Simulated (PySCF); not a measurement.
**Electron correlation in I⁻ (iodine, charge -1)**

[Xe], closed-shell 1S. Computed with PySCF 2.14 in aug-cc-pwCVTZ-DK3 with one added diffuse shell each of s, p, d, f type (11s10p8d5f1g, 125 functions), with the spin-free X2C one-electron Hamiltonian (Gaussian nucleus). Frozen: [Ar] 3d10; 26 electrons correlated.

| level | correlation energy (mhartree) |
| --- | --- |
| CCSD | -847.95 |
| (T) | -22.69 |
| CCSD(T) | -870.64 |

Diagnostics: T1 = 0.0057, D1 = 0.0227, largest double amplitude 0.025.

Problem. Is a single reference adequate?

Solution. Yes, within this model without spin-orbit coupling: T1 lies below 0.03 and no double amplitude reaches 0.07.

Timing: the PySCF run behind this took 2.4 min on one thread of Arm Neoverse V1. The host was shared, so the time is rough. Work shared with other runs, such as the integrals, isn't counted.
